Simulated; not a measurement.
All-electron atom: Be III in [He]. Method: scalar-relativistic Kohn-Sham, PBEsol, spin-polarised, spherical densities, finite nucleus; Fermi nuclear charge, rms radius 2.519 fm; computed with a radial shooting solver on a logarithmic mesh with Libxc functionals.

Normalised radial functions P(r) = r R(r), r in bohr:

r	1s
0.02963	0.3868
0.03449	0.4416
0.04015	0.5025
0.04712	0.5736
0.05485	0.6475
0.06437	0.7316
0.07494	0.8168
0.08724	0.9058
0.1024	1.0015
0.1192	1.0916
0.1399	1.1818
0.1628	1.2587
0.1895	1.3222
0.2224	1.3687
0.259	1.3881
0.3039	1.3770
0.3538	1.3330
0.4118	1.2549
0.4833	1.1375
0.5626	0.9975
0.6603	0.8296
0.7686	0.6619
0.8948	0.4991
1.05	0.3454
1.222	0.2251
1.435	0.1301
1.67	0.0694

1s: eigenvalue -131.39 eV, 0 radial nodes, <r> = 0.419 bohr, 90 % of the charge inside 0.754 bohr.

Cost: the calculation behind this took 0.04 s (wall time) on one thread (processor not recorded).
